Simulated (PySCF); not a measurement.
# Spinor energies of Po⁵⁰⁺ (polonium, charge +50)

Start: [Ar] 3d10 4s2 4p4; 4p1/2 filled at m_j = -1/2, +1/2; 4p3/2 filled at m_j = +1/2, +3/2. Calculated with PySCF 2.14 in an uncontracted even-tempered set (16 s from 7.4 bohr⁻², ratio 2.8; 14 p from 9.6 bohr⁻², ratio 2.8; 8 d from 17 bohr⁻², ratio 2.8; 4 f from 43 bohr⁻², ratio 3): generalised Hartree-Fock with the X2C-1e Hamiltonian and a Gaussian nucleus; one run each with spin-orbit coupling (SO) switched off, then screened by Boettger's factors.

```csv
spinor shell,electrons,"ε, spin-free (eV)","ε, screened SO (eV)",weight of nominal j (screened SO),"rms radius, screened SO (bohr)"
1s1/2,2,-96334.1,-96284.5,1.000,0.0175
2s1/2,2,-19729.0,-19711.2,1.000,0.0705
2p1/2,2,-17247.3,-19034.1,1.000,0.0595
2p3/2,4,-17247.3,-16564.6,1.000,0.0680
3s1/2,2,-6757.9,-6750.3,1.000,0.178
3p1/2,2,-6034.0,-6454.1,1.000,0.169
3p3/2,4,-6034.0,-5866.4,1.000,0.186
3d3/2,4,-5330.5,-5400.3,1.000,0.161
3d5/2,6,-5330.5,-5275.9,1.000,0.165
4s1/2,2,-3174.5,-3171.8,1.000,0.373
4p1/2,2,-2920.4,-3051.4,1.000,0.363
4p3/2,2,-2920.4,-2866.7,1.000,0.384
```

```tsv
quantity	spin-free	screened SO
E (hartree)	-20334.25359	-20383.06979
M_J	2	2
⟨J²⟩	6.001	6.002
⟨L²⟩	2.000	3.365
⟨S²⟩	2.000	1.476
```

Each row is a mean over spinors that exchange with the open shell spreads.

Breit and QED terms are absent; they matter most for the inner s and p1/2 levels.

Densities and radii are taken from the X2C orbitals without a picture-change correction, which distorts them close to the nucleus.

Without spin-orbit coupling the j labels of p, d and f shells carry no meaning; the spin-free column gives the mean over the occupied spinors of each nl shell.

Of two timed runs behind this, the shorter took 7.8 s of wall time and the longer 17 s, on one thread of Arm Neoverse V1. The hosts were shared, so the times are rough. Work shared with other runs, such as the integrals, isn't counted.
